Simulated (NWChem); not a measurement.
|  | SMILES | formula | geometry optimised at |
|---|---|---|---|
| A | [SiH2]([SiH3])[SiH3] | Si3H8 | PBE-D3(BJ)/def2-SVP |
| B | O=C1OCCO1 | C3H4O3 | B3LYP/6-31G* (spherical d) |
| C | B(F)(F)S | BHSF2 | B3LYP/6-31G* (spherical d) |
| D | F[C]Cl | CClF, singlet | PBE0/def2-SVP |

Task: Rank by dipole moment, lowest first, as NWChem gives it at Hartree-Fock/def2-SVP. Flexible species stand in one conformer each, which need not be the lowest.

Result: A (0.12 D), D (0.60 D), C (1.40 D), B (6.11 D)
